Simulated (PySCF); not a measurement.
Cartesian coordinates in Å; atom numbers follow the order of the lines, from 1:
```xyz
18

Zr   -0.014    0.871   -1.463
C     0.004   -0.325    0.694
B     0.205   -1.873    0.575
O     1.464   -2.309    0.303
O    -0.892   -2.656    0.749
C    -1.243    0.367    0.640
C    -0.994    1.755    0.672
C     0.412    1.943    0.751
C     1.021    0.668    0.776
H     1.575   -3.259    0.208
H    -0.766   -3.595    0.585
H    -2.217   -0.114    0.552
H    -1.740    2.547    0.620
H     0.927    2.904    0.773
H     2.091    0.467    0.813
Cl    2.203    0.886   -2.258
Cl   -1.048    2.743   -2.453
Cl   -1.045   -1.003   -2.459
```

Geometry: PBE0-D3(BJ)/def2-SVP; GIAO shifts from PySCF, gas phase, scalar relativity only through the core potential, averaged over equivalent atoms.

At PBE0/pcSseg-1 (def2-TZVP on Zr) (278 basis functions, 110 s wall time on 1 thread of an Arm Neoverse V1, shared host):
| atoms | δ (ppm) |
| --- | --- |
| C6/C9 | 129.0 |
| C2 | 125.2 |
| C7/C8 | 124.8 |
| B3 | 24.3 |
| O4/O5 | 119.4 |
| H12/H15 | 7.22 |
| H13/H14 | 6.70 |
| H10/H11 | 3.43 |
| Cl16/Cl17/Cl18 | 461.5 |

References, each an isolated molecule treated in the same way: 13C (σ = 184.41 ppm) and 1H (σ = 31.27 ppm) against TMS; 11B (σ = 100.73 ppm) vs BF3·OEt2; 17O (σ = 334.56 ppm) vs H2O; HCl for 35Cl (σ = 943.27 ppm).

Estimate the result of repeating the calculation with KT2/pcSseg-1 (def2-TZVP on Zr).

Answers


| atoms | δ at KT2/pcSseg-1 (def2-TZVP on Zr) | change |
| --- | --- | --- |
| C6/C9 | 118.6 | -10.4 |
| C2 | 115.6 | -9.6 |
| C7/C8 | 115.2 | -9.6 |
| B3 | 21.0 | -3.3 |
| O4/O5 | 122.3 | +2.9 |
| H12/H15 | 7.00 | -0.22 |
| H13/H14 | 6.52 | -0.18 |
| H10/H11 | 3.27 | -0.16 |
| Cl16/Cl17/Cl18 | 500.7 | +39.2 |

References, each an isolated molecule treated in the same way: 13C (183.22 ppm), 1H (31.18 ppm) against TMS; 11B (99.90 ppm) against BF3·OEt2; H2O for 17O (330.66 ppm); 35Cl (942.74 ppm) against HCl.

The largest change is at Cl16/Cl17/Cl18 (chlorine bonded to Zr). Cost: 278 basis functions, 2.2 min wall time on 1 thread of an Arm Neoverse V1, shared host. The order of the carbon signals is the same at both levels.

Zr is described by an effective core potential, so it has no shielding of its own here; spin–orbit effects on the atoms bonded to it, which can be large, are absent, and the values of these neighbours are rough. A carbon bonded to boron is broadened by the quadrupolar boron nucleus and is often missing from a measured spectrum. Experimental scales use liquid or dissolved standards, which lie at an offset from isolated H2O (liquid H2O: subtract about 36 ppm).
